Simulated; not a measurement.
Reactions of CH₇ClSi₂, SMILES `C[SiH2][SiH2]Cl`.

Isolated molecules relaxed with PBE0-D4/def2-TZVP; ΔE leaves out vibrations. CCSD(T)/CBS is the MP2 limit (def2-TZVPP, def2-QZVPP) plus CCSD(T) − MP2 in def2-TZVPP, frozen cores. This one scheme is used for every species. Functionals use def2-TZVPP. For As, Ge, Se outer-core shells are correlated without core-valence functions, which leaves a few kJ/mol of doubt a bond. Scalar relativity is left out up to krypton. One conformer a species, not always the lowest.

```tsv
reaction	PBE0-D4 (kcal/mol)	CCSD(T)/CBS(def2) (kcal/mol)
`C[SiH2][SiH2]Cl` + `C[SiH](S)Cl` → `C[SiH](Cl)S[SiH2]Cl` + `C[SiH3]`	-15.2	-17.0
`C[SiH2][SiH2]Cl` + `O[SiH](F)[NH][GeH3]` → `Cl[SiH2][NH][GeH3]` + `C[SiH2][SiH](O)F`	5.4	5.4
`C[SiH2][SiH2]Cl` + CH₃NH₂ → `NC[SiH2][SiH2]Cl` + CH₄	1.4	1.5
`C[SiH2][SiH2]Cl` + `OC[SiH2][AsH2]` → `C[SiH2][SiH2][AsH2]` + `OC[SiH2]Cl`	-2.9	-2.5
`C[SiH2][SiH2]Cl` → `[SiH3]C[SiH2]Cl`	-0.5	-2.8
`C[SiH2][SiH2]Cl` + `C[SiH](F)[SiH2]O` → `C[SiH2][SiH](C)F` + `O[SiH2][SiH2]Cl`	-0.2	-0.2
`C[SiH2][SiH2]Cl` + H₂Se → `C[SiH2][SiH2][SeH]` + HCl	5.9	6.3
`C[SiH2][SiH2]Cl` + `[AlH3]` → `C[SiH2][SiH2][AlH2]` + HCl	15.8	18.2
`C[SiH2][SiH2]Cl` + `CBOCO` → `CB[SiH2][SiH2]Cl` + `COCO`	54.3	56.5
`C[SiH2][SiH2]Cl` + `[CH2]1[CH2][GeH2]1` → `[SiH3][SiH2]Cl` + `[CH3][GeH]1[CH2][CH2]1`	3.5	2.8
```

Largest T1 diagnostic: 0.012, for `C[SiH2][SiH2][AlH2]`.

Wall times of runs on species here: PBE0-D4/def2-TZVP vibrational analysis (21 runs), 1.5 s to 11 min each. They ran on 2 to 4 threads of various AMD EPYC and Arm Neoverse processors (where recorded), plus one NVIDIA H100 GPU for one of the runs. Some shared hosts and GPUs; development build.
